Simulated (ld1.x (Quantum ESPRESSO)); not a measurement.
## Zr TM: all-electron and pseudo phase curves

Zr (Z = 40), norm-conserving Troullier–Martins (Kleinman–Bylander form), made with ld1.x (Quantum ESPRESSO) 7.5 (BLYP, scalar-relativistic). Core [Ar] 3d10, reference 4s2 4p6 4d1 5s0 5p0 (charge +3). Waves: 4s (bound): rc 1.70 bohr; 4p (bound): rc 1.35 bohr; 4d (bound): rc 2.75 bohr. Local part: the d channel. Core correction: a·sin(br)/r model core inside 0.85 bohr.

The phase is arctan(r·u′/u) with u = r·R(r), unwrapped; energies in Ry, scanned from -8 to 5 Ry. A pole is an energy at which the radial function vanishes at the test radius. The pseudo phase is shifted by a multiple of π to meet the all-electron one at the reference energy, and phase errors are pseudo minus all-electron; the curves can meet again beyond the range given. Levels narrower than the energy grid can be missing from the lists of poles.

Task: For each channel, where are the poles, and over which energies does the pseudopotential scatter like the atom?

Result:

| channel | radius (bohr) | reference energy (Ry) | poles, all-electron | poles, pseudo | unbroken range about the reference energy with phases within 0.05 rad | phase error 1 Ry above the reference energy (rad) |
| --- | --- | --- | --- | --- | --- | --- |
| s | 2.98 | -5.98 | -5.96, -0.06 | -5.96, -0.43, 4.72 | below -2.2 | +0.001 |
| p | 2.98 | -4.34 | -4.28, 0.97 | -4.28, 0.84 | below -1.5 | +0.002 |
| d | 2.98 | -2.07 | -1.76, 2.88 | -1.76, 3.24 | below -0.4 | +0.012 |

Phases in the d channel:

```csv
E (Ry),all-electron,pseudo
-8.00,1.437,1.437
-7.76,1.434,1.434
-7.52,1.431,1.431
-7.28,1.428,1.428
-7.04,1.425,1.425
-6.80,1.421,1.421
-6.56,1.417,1.418
-6.32,1.413,1.414
-6.08,1.409,1.409
-5.84,1.404,1.404
-5.60,1.399,1.399
-5.36,1.393,1.393
-5.12,1.386,1.387
-4.88,1.379,1.379
-4.64,1.370,1.371
-4.40,1.360,1.361
-4.16,1.349,1.350
-3.92,1.335,1.336
-3.68,1.317,1.319
-3.44,1.294,1.296
-3.20,1.263,1.265
-2.96,1.215,1.218
-2.72,1.128,1.132
-2.48,0.912,0.918
-2.24,-0.119,-0.112
-2.00,-1.319,-1.319
-1.76,-1.574,-1.571
-1.52,-1.680,-1.675
-1.28,-1.751,-1.743
-1.04,-1.814,-1.801
-0.80,-1.883,-1.863
-0.56,-1.972,-1.938
-0.32,-2.106,-2.043
-0.08,-2.338,-2.211
0.16,-2.791,-2.514
0.40,-3.482,-3.064
0.64,-3.998,-3.699
0.88,-4.262,-4.093
1.12,-4.406,-4.301
1.36,-4.494,-4.422
1.60,-4.554,-4.500
1.84,-4.599,-4.555
2.08,-4.633,-4.596
2.32,-4.661,-4.628
2.56,-4.685,-4.654
2.80,-4.706,-4.677
3.04,-4.725,-4.697
3.28,-4.744,-4.715
3.52,-4.762,-4.733
3.76,-4.780,-4.750
4.00,-4.800,-4.766
4.24,-4.821,-4.784
4.48,-4.846,-4.803
4.72,-4.875,-4.824
4.96,-4.913,-4.849
```

Cost: the calculation behind this needed 1.8 s of wall time on one thread (processor not recorded).
